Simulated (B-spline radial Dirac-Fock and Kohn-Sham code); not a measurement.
## Core and valence levels of Md⁴⁰⁺

System: mendelevium as Md⁴⁰⁺ in the configuration 1s2 2s2 2p6 3s2 3p6 3d10 4s2 4p6 4d10 4f14 5s1; nuclear rms radius 5.8921 fm (A = 258).

Calculated with a radial finite-basis atomic code, using multi-electron Dirac-Fock with separately optimised hole states, Breit and Lamb-shift corrections added in first order. Correlation energy is missing from these numbers. Energies are counted from the vacuum level. Subshells whose hole state is unreliable or did not converge are left out.

All terms are in eV, carry their sign (relaxation lowers the binding energy) and add up to the binding energy; ⟨r⟩ is the mean radius of the orbital in the initial state.

```csv
subshell,−ε (Koopmans),relaxation,Breit,QED,binding energy,⟨r⟩ (bohr)
K,148118.8,-93.66,-668.03,-359.18,146997.9,0.012
L1,30046.9,-48.60,-87.85,-63.47,29847.0,0.049
L2,29101.8,-54.58,-145.58,-8.30,28893.3,0.039
L3,22931.3,-46.58,-71.49,-9.06,22804.2,0.050
M1,8910.8,-21.69,-18.84,-14.94,8855.4,0.127
M2,8478.1,-22.87,-31.11,-2.47,8421.6,0.119
M3,7002.7,-18.83,-14.59,-2.61,6966.7,0.139
M4,6340.1,-22.48,-13.74,0.86,6304.7,0.119
M5,6060.0,-21.20,-9.39,0.20,6029.7,0.125
N2,3187.6,-5.00,-8.48,-0.65,3173.4,0.268
N3,2769.9,-3.57,-3.73,-0.72,2761.8,0.304
N4,2453.5,-4.03,-3.19,0.23,2446.5,0.296
N5,2378.0,-3.61,-2.06,0.05,2372.4,0.306
N6,1965.8,-4.58,-1.08,0.24,1960.4,0.284
N7,1944.5,-4.33,-0.55,0.16,1939.8,0.289
O1,1670.1,-0.50,-1.88,-1.45,1666.3,0.510
```

For the deepest level, K (1s), the Breit terms make up -0.454 % of the binding energy, QED -0.244 % and orbital relaxation -0.064 %.

Spin-orbit splittings: 2p 6089.2 eV, 3p 1454.9 eV, 3d 275.1 eV, 4p 411.6 eV, 4d 74.09 eV, 4f 20.61 eV.

Going to the tabulated ground configuration of the next ion removes an electron from O1 (5s), computed at 1666.3 eV. NIST lists 1660 ± 80 eV as the ionisation energy of this species (theoretical), -6.29 eV from the computed value, within the stated uncertainty.
